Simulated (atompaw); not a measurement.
# How hard is this manganese (Mn) PAW (atompaw) potential?

```json
{
 "Element": "manganese (Mn)",
 "Generator": "atompaw 4.2.0.5",
 "Type": "PAW",
 "Functional": "PBEsol",
 "Relativity": "scalar-relativistic",
 "Frozen core": "[Ar]",
 "Valence charge": "7",
 "Reference configuration": "3d5 4s2 4p0",
 "Partial waves": "4s (bound): rc 3.00 bohr; 4s channel at 1.7 Ry: rc 3.00 bohr; 4p (bound, empty): rc 3.00 bohr; 4p channel at 1.6 Ry: rc 3.00 bohr; 3d (bound): rc 1.40 bohr; 3d channel at 0.8 Ry: rc 1.40 bohr",
 "Local potential": "ultrasoft scheme with l = 3 at 0 Ry, radius 2.25 bohr",
 "Core correction": "smooth core density matched at 2.45 bohr",
 "Augmentation charge": "gaussian compensation charge, radius 2.40 bohr; PAW radius 3.00 bohr; waves and projectors: custom polynom2 7 10 vanderbiltortho"
}
```

The pseudo-atom Hamiltonian at the reference potential is diagonalised in spherical Bessel functions j_l(qr) that vanish at 20 bohr, with q² up to the cutoff. All-electron valence levels (Ry): 4s -0.3767, 4p -0.0990, 3d -0.4994.

Question: How do the lowest levels (Ry) of each channel move with the cutoff, and are there ghosts?

Answer:

```tsv
cutoff (Ry)	s #1	p #1	p #2	d #1	d #2	f #1	Σ f·Δε (mRy)
8	-0.3763	-0.0988	0.0469	0.0546	0.1258	0.1103	2767.7
15	-0.3766	-0.0989	0.0469	-0.2243	0.0614	0.1103	1372.5
25	-0.3767	-0.0990	0.0469	-0.4774	0.0598	0.1103	107.2
35	-0.3767	-0.0990	0.0469	-0.4863	0.0598	0.1103	62.8
50	-0.3767	-0.0990	0.0469	-0.4900	0.0598	0.1103	44.1
70	-0.3767	-0.0990	0.0469	-0.4908	0.0598	0.1103	40.0
100	-0.3767	-0.0990	0.0469	-0.4922	0.0598	0.1103	33.0
140	-0.3767	-0.0990	0.0469	-0.4930	0.0598	0.1103	28.9
180	-0.3767	-0.0990	0.0469	-0.4954	0.0598	0.1103	16.9
260	-0.3767	-0.0990	0.0469	-0.4977	0.0598	0.1103	5.7
400	-0.3767	-0.0990	0.0469	-0.4988	0.0597	0.1103	0.0
```

Result: no extra level below or beside the all-electron valence levels (s, p, d, f tested); 10 mRy is reached at 260 Ry and 1 mRy at over 300 Ry.

Cost: the atompaw run behind this needed 4.8 s of wall time on one thread (processor not recorded).
